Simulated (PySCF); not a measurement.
SMILES C1=CC=CC(C(C2=CC=CC(C)=C2)=S)=C1, C14H12S

Geometry (Å), atoms numbered from 1 in this order:
```xyz
27

C    -4.2473   -0.2079   -1.3019
C    -3.0302   -0.0761   -0.4392
C    -3.1063    0.5365    0.8078
C    -1.9865    0.6334    1.6166
C    -0.7700    0.1380    1.1901
C    -0.6693   -0.4769   -0.0612
C     0.5943   -1.0453   -0.5117
S     0.6085   -2.3846   -1.4664
C     1.8480   -0.4184   -0.1110
C     1.9345    0.9681    0.0452
C     3.1363    1.5570    0.3871
C     4.2645    0.7777    0.5884
C     4.1905   -0.5976    0.4308
C     2.9963   -1.1907    0.0752
C    -1.8113   -0.5838   -0.8558
H    -4.9161    0.6384   -1.1622
H    -4.7917   -1.1147   -1.0367
H    -3.9737   -0.2758   -2.3518
H    -4.0514    0.9348    1.1482
H    -2.0634    1.1001    2.5878
H     0.0960    0.1944    1.8330
H     1.0621    1.5801   -0.1322
H     3.1945    2.6300    0.4961
H     5.2000    1.2419    0.8633
H     5.0686   -1.2071    0.5844
H     2.9296   -2.2614   -0.0507
H    -1.7264   -1.0635   -1.8204
```

Computed, not measured: TDDFT wB97X-D/def2-SVPD excited states, vertical, gas phase in PySCF. Geometry: GFN2-xTB.

Q: Give the one- and two-photon strengths of the lowest singlets.

A: δ for parallel linear polarisation; σ at the peak of a Lorentzian of half width 0.1 eV, single beam; Ω is circular over linear.
```
state  E (eV)      f  photon λ (nm)  δ (au)  σ (GM)     Ω              main
   S1    2.13  0.002           1164    7.95    0.01  1.43    HOMO→LUMO 0.90
   S2    4.07  0.215            609    2260   13.70  0.25  HOMO−1→LUMO 0.87
   S3    4.36  0.006            569     226    1.57  1.40  HOMO−2→LUMO 0.84
   S4    4.45  0.313            557     265    1.92  1.49  HOMO−3→LUMO 0.88
   S5    4.63  0.018            535     164    1.29  1.49  HOMO−4→LUMO 0.83
```

Among these, the strongest one-photon state is S4, the strongest two-photon state S2, with a dipole change of 1.4 D (relaxed, norm of the difference vector).

Timing: the PySCF run behind this (27 atoms in its input) took 12 min (wall time) on 2 threads of Intel Xeon at 2.5 GHz. The host was shared with other jobs.
